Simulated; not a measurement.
C2H7AlTe (`[AlH2][CH2]C[TeH]`). Charge 0, multiplicity 1. Te: def2 effective core potential.

```xyz
11

Al    1.5389   -1.0533    1.0432
C     0.0335   -0.7220   -0.1769
C    -0.4619    0.7099   -0.2001
Te   -2.1161    0.9192   -1.5856
H     2.1378    0.1387    1.9070
H     2.1468   -2.5165    1.1558
H    -0.7737   -1.4133    0.1018
H     0.3451   -1.0470   -1.1791
H    -0.8277    1.0349    0.7732
H     0.3087    1.4070   -0.5274
H    -2.3314    2.5424   -1.3118
```

Question: List the harmonic frequencies (cm⁻¹, unscaled) at PBE0-D4/def2-TZVP. (Estimate.)

Answer: Computed: 61, 95, 121, 144, 168, 460, 469, 563, 598, 657, 697, 782, 786, 1046, 1048, 1123, 1218, 1283, 1433, 1466, 1911, 1920, 2140, 3014, 3050, 3094, 3152.

Question: Is this a minimum?

Answer: Yes, all 27 modes are real.

Question: Give the ideal-gas thermochemistry at 298.15 K and 1 bar (rigid rotor, harmonic oscillator; point group Cs, symmetry number 1).

Answer: Zero-point energy 194.4 kJ/mol; H(298) − E = 217.2 kJ/mol; entropy 374.2 J/(mol·K), of which translation 174.0, rotation 115.7, vibration 84.4; G(298) − E = 105.6 kJ/mol. Modes under 100 cm⁻¹ are hindered rotations or soft bends, so the harmonic entropy is rough.

Question: And at 400, 500, 600, 800 and 1000 K?

Answer: 
```tsv
T (K)	H − E (kJ/mol)	S (J/mol/K)	G − E (kJ/mol)
400	229.8	410.4	65.6
500	244.1	442.2	23.0
600	259.9	471.1	-22.7
800	295.3	521.8	-122.1
1000	334.4	565.3	-231.0
```

Wall-clock times of runs on this molecule (11 atoms): PBE0-D4/def2-TZVP relaxation, 24 s; PBE0-D4/def2-TZVP vibrational analysis, 2.3 min. They ran on 4 threads of Arm Neoverse V2. The hosts were shared, and the program was a development build.
